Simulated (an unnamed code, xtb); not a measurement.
C5H9NSe: 11 structures ranked

11 gas-phase structures of C5H9NSe, from a drawn sample of its isomers (lower ones may exist). Each was relaxed with GFN2-xTB; where two conformers were screened, the lower at r2SCAN-D4/def2-SVP//GFN2-xTB is listed:

A. `[H]/N=C1\CC[C@H]([SeH])C1`, a singlet
B. `N#CCCCC[SeH]`, a singlet
C. `CCCC[Se]C#N`, a singlet
D. `CC[Se][C@H](C)C#N`, a singlet
E. `C[Se][C@H](C)CC#N`, a singlet
F. `C[C@@H]1C=NCC[Se]1`, a singlet
G. `C=N[C@@H]1CC[Se]C1`, a singlet
H. `N[C@@H]1CC=C[Se]C1`, a singlet
I. `C/N=C1/CC[Se]C1`, a singlet
J. `[H]/N=C1/CC[C@H]([SeH])C1`, a singlet
K. `C[Se]CCCC#N`, a singlet

Question: Estimate their order in r2SCAN-D4/def2-SVP//GFN2-xTB energy at these geometries, lowest first.

Answer: Calculated order at r2SCAN-D4/def2-SVP//GFN2-xTB: J (0.000), A (0.002), H (0.131), B (0.173), I (0.190), K (0.225), F (0.230), E (0.232), D (0.245), C (0.350), G (0.356) eV. Less than 1 kcal/mol parts J and A; H and B; B and I; I and K; K and F; F and E; E and D; C and G, so the order within those pairs means little. CCSD(T)/def2-SVP + ΔMP2/def2-TZVPP after further relaxation puts K lowest instead.

Energies above the lowest of each column, in eV; the last columns are at r2SCAN-D4/def2-SVP geometries and were run for some of them only (a dash: not run or not comparable):

```
structure  GFN2-xTB  HF/STO-3G  r2SCAN-D4/def2-SVP//GFN2-xTB  r2SCAN-D4/def2-SVP  CCSD(T)/def2-SVP + ΔMP2/def2-TZVPP
        J     0.063      0.473                         0.000               0.000                               0.077
        A     0.043      0.525                         0.002                   –                                   –
        H     0.551      0.664                         0.131               0.168                               0.194
        B     0.695      0.382                         0.173               0.177                               0.015
        I     0.000      0.246                         0.190               0.210                               0.265
        K     0.810      0.288                         0.225               0.235                               0.000
        F     0.189      0.430                         0.230               0.256                                   –
        E     0.832      0.330                         0.232                   –                                   –
        D     0.853      0.353                         0.245                   –                                   –
        C     0.822      0.000                         0.350                   –                                   –
        G     0.367      0.455                         0.356                   –                                   –
```

CCSD(T)/def2-SVP + ΔMP2/def2-TZVPP puts K lowest of those it was run on, with B within 1 kcal/mol; GFN2-xTB picks I, HF/STO-3G picks C, r2SCAN-D4/def2-SVP//GFN2-xTB picks J, r2SCAN-D4/def2-SVP picks J. CCSD(T)/def2-SVP + ΔMP2/def2-TZVPP orders those it was run on as K (0.000), B (0.015), J (0.077), H (0.194), I (0.265) eV. Less than 1 kcal/mol parts K and B, so the order within that pair means little. Flexible structures stand in one conformer each, not always the lowest. Frequencies (GFN2-xTB) were run for B, H, I, J, K alone. The ΔMP2 step shifts differences by up to 0.255 eV, which makes them less sure. ΔMP2 is the change of the MP2 energy from the smaller to the larger basis.

Over these structures GFN2-xTB departs from r2SCAN-D4/def2-SVP//GFN2-xTB by 0.277 eV on average once a common shift is removed. The r2SCAN-D4/def2-SVP//GFN2-xTB energy: about 2.3 s on a shared host (unnamed code, xtb 6.7.1).

Hardware used for the timed runs behind this: 4 threads of Arm Neoverse V2. The machines were shared, and the unnamed code was a development build.
